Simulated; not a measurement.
Reaction (ligand exchange at the Si–O bond): `C[SiH](O)[SiH2]O` + H–F → `C[SiH](F)[SiH2]O` + H₂O

Calculated with an electronic-structure code (gas phase, PBE0-D4/def2-TZVP geometries, no zero-point term in ΔE). CBS: MP2 limit from def2 TZ/QZ plus the TZ coupled-cluster correction, frozen cores. This one scheme is used for every species. Each species was taken in one conformer, which may not be the lowest.

| species | MP2/def2-TZVPP energy (Eh) |
| --- | --- |
| `C[SiH](O)[SiH2]O` | -771.23596 |
| H–F | -100.33585 |
| `C[SiH](F)[SiH2]O` | -795.26256 |
| H₂O | -76.32349 |

Q: Work out ΔE.

A: ΔE = (-795.26256) + (-76.32349) − (-771.23596) − (-100.33585) = -0.01424 Eh = -8.9 kcal/mol. CCSD(T)/CBS gives -9.9 kcal/mol.

Largest T1 diagnostic among the species: 0.012.

In def2-TZVPP, CCSD(T) changes the Hartree–Fock value by +2.6 kcal/mol (the triples alone add +0.4 kcal/mol) and MP2 changes it by +3.1 kcal/mol. The D4 term adds +1.1 kcal/mol with B3LYP and +0.6 kcal/mol with PBE0; it sums over pairs of atoms, weighted by their polarisabilities, and B3LYP, whose exchange is more repulsive, gets the larger term.

B3LYP here is the variant with VWN-RPA as its local correlation; programs differ in this.

Wall times of runs on species here (2 to 13 atoms): PBE0-D4/def2-TZVP vibrational analysis (3 runs), 0.8 s to 11 min each; CCSD(T)/def2-TZVPP single point (4 runs), 0.25 s to 7.3 min each. They ran on 2 to 4 threads of Arm Neoverse V2 (where recorded). Some hosts were shared, and the program was a development build.
